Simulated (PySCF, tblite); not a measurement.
Isomers of C8H9NSi, one GFN2-xTB conformer each. Single-point energies are computed at PBE0/pcSseg-1 (PySCF, gas phase, no added dispersion term), electronic only.

Question: Rank them by PBE0/pcSseg-1 energy, lowest first (kJ/mol).
A. `[CH:1]#[C:2][SiH2:3]/[C:4](=[CH:5]/[C:6]#[N:7])[C:8](=[CH2:9])[CH3:10]` with C2–Si3–C4–C5 98°, Si3–C4–C8–C9 -132°
B. `[CH2:1]=[C:2]([C:3]#[C:4][CH3:5])/[CH:6]=[CH:7]\[SiH2:8][C:9]#[N:10]` with C1–C2–C6–C7 172°, C6–C7–Si8–C9 70°
C. `[CH3:1][C:2]#[C:3][SiH2:4][c:5]1[cH:6][cH:7][cH:8][n:9][cH:10]1` with C3–Si4–C5–C6 2°
D. `[CH:1]#[C:2][Si@@H:3]1[CH2:4][CH2:5][CH:6]=[C:7]([C:8]#[N:9])[CH2:10]1` with C2–Si3–C4–C5 -102°, Si3–C4–C5–C6 -56°, C4–C5–C6–C7 57°, C6–C7–C10–Si3 -47°

Answer: C (0.0), D (64.4), B (155.1), A (187.3).

As drawn, the lowest has an aromatic ring, which the highest lacks; the highest has a C≡N group and a C=C bond outside aromatic rings, which the lowest lacks. GFN2-xTB itself gives, in the same order: 0.0, 143.7, 218.8, 223.6. Both levels put the same isomer lowest; measured from each level's own lowest isomer, the values differ by up to 79.3 kJ/mol (C#C[Si@@H]1CCC=C(C#N)C1: 143.7 against 64.4).

Q: Which frontier levels, dipoles and rotational constants go with these structures?

A: 
| SMILES | HOMO (eV, PBE0/pcSseg-1) | LUMO (eV) | dipole (D) | A, B, C (MHz) |
| --- | --- | --- | --- | --- |
| CC#C[SiH2]c1cccnc1 | -7.27 | -0.83 | 3.59 | 2545, 572.4, 471.3 |
| C#C[Si@@H]1CCC=C(C#N)C1 | -7.54 | -1.27 | 4.92 | 2172, 706.6, 586.0 |
| C=C(C#CC)/C=C\[SiH2]C#N | -6.89 | -1.83 | 3.38 | 1319, 1025, 660.8 |
| C#C[SiH2]/C(=C/C#N)C(=C)C | -7.35 | -2.04 | 4.07 | 1738, 716.9, 626.5 |

Q: What happens when harmonic zero-point energies from GFN2-xTB frequencies are added?

A: 
```csv
SMILES,ZPE (kJ/mol),electronic (kJ/mol),with ZPE (kJ/mol)
CC#C[SiH2]c1cccnc1,363.1,0.0,0.0
C#C[Si@@H]1CCC=C(C#N)C1,369.7,64.4,71.0
C=C(C#CC)/C=C\[SiH2]C#N,354.8,155.1,146.9
C#C[SiH2]/C(=C/C#N)C(=C)C,353.7,187.3,177.9
```

The zero-point energies span 16.0 kJ/mol. The order is unchanged.

Wall-clock times with 19 atoms in the input: PBE0/pcSseg-1 NMR shielding in PySCF (4 runs), 81 s to 1.8 min each. They ran on one thread of Arm Neoverse N1. The hosts were shared with other jobs, which can slow a run.
